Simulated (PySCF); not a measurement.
Calculated NMR parameters of dimethyl oxalate

| Item | Value |
| --- | --- |
| Formula | C4H6O4 |
| SMILES | COC(=O)C(=O)OC |
| InChI | InChI=1S/C4H6O4/c1-7-3(5)4(6)8-2/h1-2H3 |
| Point group of the computed structure | C2h |
| Degrees of unsaturation | 2 |
| Carbon signals | 2 |
| Proton signals | 1 |

Molfile (atoms numbered from 1):
```
C4H6O4
     RDKit          3D

 14 13  0  0  0  0  0  0  0  0999 V2000
   -2.9594   -0.3151   -0.2500 C   0  0  0  0  0  0  0  0  0  0  0  0
   -1.6078   -0.1598   -0.6679 O   0  0  0  0  0  0  0  0  0  0  0  0
   -0.7053   -0.0812    0.2960 C   0  0  0  0  0  0  0  0  0  0  0  0
   -0.9369   -0.1306    1.4737 O   0  0  0  0  0  0  0  0  0  0  0  0
    0.7051    0.0836   -0.3027 C   0  0  0  0  0  0  0  0  0  0  0  0
    0.9379    0.1332   -1.4801 O   0  0  0  0  0  0  0  0  0  0  0  0
    1.6063    0.1614    0.6625 O   0  0  0  0  0  0  0  0  0  0  0  0
    2.9592    0.3142    0.2483 C   0  0  0  0  0  0  0  0  0  0  0  0
   -3.2602    0.5301    0.3724 H   0  0  0  0  0  0  0  0  0  0  0  0
   -3.5543   -0.3565   -1.1581 H   0  0  0  0  0  0  0  0  0  0  0  0
   -3.0712   -1.2347    0.3277 H   0  0  0  0  0  0  0  0  0  0  0  0
    3.5510    0.3576    1.1584 H   0  0  0  0  0  0  0  0  0  0  0  0
    3.2610   -0.5342   -0.3692 H   0  0  0  0  0  0  0  0  0  0  0  0
    3.0739    1.2314   -0.3330 H   0  0  0  0  0  0  0  0  0  0  0  0
  1  2  1  0
  2  3  1  0
  3  4  2  0
  3  5  1  0
  5  6  2  0
  5  7  1  0
  7  8  1  0
  1  9  1  0
  1 10  1  0
  1 11  1  0
  8 12  1  0
  8 13  1  0
  8 14  1  0
M  END
```

Relativity neglected, averaged over atoms made equivalent by symmetry, fast rotation or ring inversion, no solvent, one conformer. NMR shieldings at PBE0/pcSseg-1/GIAO; structure optimised with GFN2-xTB; PySCF.

References, each an isolated molecule treated in the same way: $^{1}$H (σref 31.72), $^{13}$C (σref 186.93) vs TMS; $^{17}$O (σref 336.08) vs H2O.

| carbon | δC, type | δH (multiplicity) | HMBC from (2–3 bonds) | span of the C tensor (ppm) |
| --- | --- | --- | --- | --- |
| C1/C8 | 55.1, CH3 | 4.02 (s) | – | 75 |
| C3/C5 | 164.3, C | – | H9/H10/H11/H12/H13/H14 | 161 |

Other nuclei:
| atoms | nucleus | environment | δ (ppm) | σ (ppm) |
| --- | --- | --- | --- | --- |
| O4/O6 | $^{17}$O | ester carbonyl oxygen | 441.4 | -105.3 |
| O2/O7 | $^{17}$O | ester alkoxy oxygen | 194.5 | 141.6 |

Carbon types of the structure: 2 × C, 2 × CH3, which accounts for all hydrogens. δC 164.3: ester carbonyl carbon; lone-pair donation from the attached heteroatom keeps it upfield of a ketone carbonyl. δC 55.1: methyl carbon bonded to O; the inductive effect lowers its shielding. δH 4.02: hydrogen on a methyl carbon bonded to O; its carbon carries O, an electronegative neighbour.

Shifts are as computed. Against solution values, carbons near 30 ppm lie about +3 ppm off and those near 130 ppm about +5 ppm. Of 1211 compounds with measured shifts, 218 miss one by over three times the rms of a fit or turn the order of signals round; such compounds aren't used in these exercises. Unscaled 17O shifts of doubly bonded oxygen tend to come out too high, by tens of ppm or more. Experimental scales use liquid or dissolved standards, which lie at an offset from isolated H2O (liquid H2O: subtract about 36 ppm).

Run time: the PBE0/pcSseg-1 NMR shielding run behind this (14 atoms in its input) needed 53 s on one thread (processor not recorded).
